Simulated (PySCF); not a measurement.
The PySCF input:
```python
from pyscf import gto, scf, dft

mol = gto.Mole()
mol.atom = '''
    C     0.050778    0.585589    0.011343
    O     0.065822   -0.594113   -0.013409
    H    -0.831242    1.239366    0.039217
'''
mol.basis = 'aug-cc-pvdz'
mol.charge = 0
mol.spin = 1
mol.verbose = 4
mol.build()

mf = dft.UKS(mol)
mf.xc = 'pbe'
mf.kernel()
mf.analyze()
```

### Question
Give the number of basis functions at the level PBE/aug-cc-pVDZ run with PySCF.

### Answer
55

### Question
Predict the HOMO energy from PBE/aug-cc-pVDZ.

### Answer
-4.80 eV

### Question
Give the nuclear repulsion energy at the level PBE/aug-cc-pVDZ.

### Answer
26.4891 Eh

### Question
Give the dipole moment at the level PBE/aug-cc-pVDZ.

### Answer
1.56 D

### Question
What <S^2> does PBE/aug-cc-pVDZ give?

### Answer
0.752

These values belong to the state on which the SCF converged, which isn't shown to be the lowest.
